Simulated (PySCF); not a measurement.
Problem. Write Cartesian coordinates for `C[S](C)->[Cu][OH]` (Cu(SMe2)(OH)) as optimised with PBE0-D3(BJ)/def2-SVP. (Singlet state.)

Solution. 
```xyz
12
C2H7CuOS angstrom
Cu     0.4175   -0.7940   -1.5888
S      0.3084   -0.6376    0.5787
C     -1.4269   -0.2771    0.9429
C      1.0660    0.9584    0.9712
H     -1.7873    0.5688    0.3422
H     -1.5454   -0.0683    2.0157
H     -1.9980   -1.1775    0.6813
H      0.6190    1.7628    0.3720
H      0.9542    1.1685    2.0446
H      2.1321    0.8715    0.7246
O      0.4670   -0.8288   -3.3659
H      0.9088   -1.6296   -3.6675
```

Any rigid rotation of these coordinates is as good. Atoms count from 1 in this order. O11 (oxygen bonded to Cu and H) is bent (angle 110.0°). S2 (sulfur bonded to 2 C and Cu) is pyramidal (angles 105.2°, 105.0° and 100.5°, sum 310.7°, 0.81 Å off the plane of its three neighbours).

Bonds between heavy atoms (Å): Cu1–S2 2.176, Cu1–O11 1.778, S2–C3 1.809, S2–C4 1.810.

Level of theory: PBE0-D3(BJ)/def2-SVP geometry optimisation, gas phase in PySCF 2.14.0.

Not checked by PBE0-D3(BJ)/def2-SVP frequencies.

Timing: the PBE0-D3(BJ)/def2-SVP geometry optimisation behind this (12 atoms in its input) took 56 s of wall time on one thread of Arm Neoverse V1, with a peak memory of 0.51 GiB. The host was shared with other jobs.
